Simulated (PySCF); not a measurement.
Constitutional and geometric isomers with formula CH3B3. Isolated molecules, 0 K electronic values unless said otherwise. One relaxed conformer stands for each flexible species; it need not be the lowest. Strings in code marks are SMILES.

The vertical ionisation energy (Delta-SCF) from two functionals at the same geometries (PBE0-D3(BJ)/def2-TZVP), both in PySCF: PBE-D3(BJ)/def2-TZVP and PBE0-D3(BJ)/def2-TZVP. Delta-SCF ions had no search for a lower state. 

| species | PBE0-D3(BJ)/def2-TZVP (eV) |
|---|---|
| `B=C=BB` | 9.48 |
| `C1B2B1B2` | 8.90 |
| `BC1BB=1` | 10.09 |
| `CB1B=B1` | 9.29 |

### Question
What does PBE-D3(BJ)/def2-TZVP give for each?

### Answer

- `B=C=BB`: 9.62
- `C1B2B1B2`: 8.95
- `BC1BB=1`: 9.96
- `CB1B=B1`: 9.34
Over these rows, drawn at random from the members with no instability flagged (it was tested for open shells, ions and some series alone), PBE minus PBE0-D3(BJ): mean +0.03 eV, from -0.13 eV to +0.14 eV.
